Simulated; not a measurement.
Valence configurations of Mt (all share [Rn]). Calculated with a radial shooting solver on a logarithmic mesh with Libxc functionals: Dirac Kohn-Sham, PBEsol, spin-unpolarised, spherical densities, finite nucleus; open shells are shared between the two j in proportion to 2j + 1; Fermi nuclear charge, rms radius 6.02 fm (estimated from 0.836 A^(1/3) + 0.57 fm). Energies are relative to 5f14 6d7 7s2; eigenvalues in eV.

valence               E (eV)  e(5f5/2)  e(5f7/2)  e(6d3/2)  e(6d5/2)  e(7p1/2)
5f14 6d7 7s2           0.000   -51.993   -47.076    -7.372    -5.155         -
5f14 6d6 7s2 7p1       5.534   -55.798   -50.877   -10.332    -7.937    -4.070
5f14 6d7 7s1 7p1       7.109   -54.146   -49.229    -9.335    -7.044    -3.784
5f14 6d7 7p2          14.717   -56.039   -51.121   -11.008    -8.646    -4.808
5f13.5 6d7.5 7s2      22.198   -54.965   -49.978    -7.865    -5.530         -
5f13 6d7 7s2 7p1      52.136   -61.939   -56.879   -11.503    -8.872    -4.146
5f13 6d8 7s1 7p1      52.985   -60.178   -55.121   -10.417    -7.894    -3.836
5f13 6d6 7s2 7p2      60.404   -65.804   -60.739   -14.410   -11.605    -5.541
5f12.5 6d6 7s2 7p2.5  91.208   -70.902   -65.764   -16.492   -13.485    -6.259
5f12 6d7 7s2 7p2      113.12   -72.107   -66.903   -15.694   -12.657    -5.652

A standard periodic table (an extrapolation for this element) lists [Rn] 5f14 6d7 7s2 as the ground configuration; this level of theory agrees among the configurations tried. The energies are those of spherical spin-averaged densities, not of single terms.

Run times: 10 timed runs behind this took 0.2 to 0.22 s of wall time each (median 0.21 s), on one thread (processor not recorded).
